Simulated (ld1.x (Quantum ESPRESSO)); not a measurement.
**Pseudopotential generation for Am (Z = 95): RRKJ, PBEsol, scalar-relativistic.**

```json
{
  "Element": "Am (Z = 95)",
  "Generator": "ld1.x (Quantum ESPRESSO) 7.5",
  "Type": "norm-conserving RRKJ (Kleinman–Bylander form)",
  "Functional": "PBEsol",
  "Relativity": "scalar-relativistic",
  "Frozen core": "[Rn] 5f6",
  "Valence charge": "3",
  "Reference configuration": "6d1 7s2 7p0",
  "Partial waves": "7p (bound, empty): rc 3.45 bohr; 6d (bound): rc 3.65 bohr; 7s (bound): rc 3.60 bohr",
  "Local potential": "the s channel",
  "Core correction": "none"
}
```

All-electron outer shells of the reference configuration (PBEsol, scalar-relativistic, ld1.x):

```json
{"shell": "6p", "level (eV)": "-25.36", "outermost node (bohr)": "0.83", "outermost maximum (bohr)": "1.50"}
{"shell": "5f", "level (eV)": "-6.01", "outermost node (bohr)": "0.41", "outermost maximum (bohr)": "0.95"}
{"shell": "7s", "level (eV)": "-4.48", "outermost node (bohr)": "1.64", "outermost maximum (bohr)": "3.31"}
{"shell": "6d", "level (eV)": "-2.13", "outermost node (bohr)": "1.00", "outermost maximum (bohr)": "2.27"}
{"shell": "7p", "level (eV)": "-1.09", "outermost node (bohr)": "2.09", "outermost maximum (bohr)": "4.81"}
```

Question: Does the generator finish with these settings?

Answer: No. ld1.x (Quantum ESPRESSO) 7.5 stopped with "compute_chi: n is too large": near the origin the numerical χ = (ε − T − V_loc)φ did not join its small-r series within 0.05 bohr.

Run time: the run behind this lasted 0.2 s of wall time on one thread (processor not recorded).
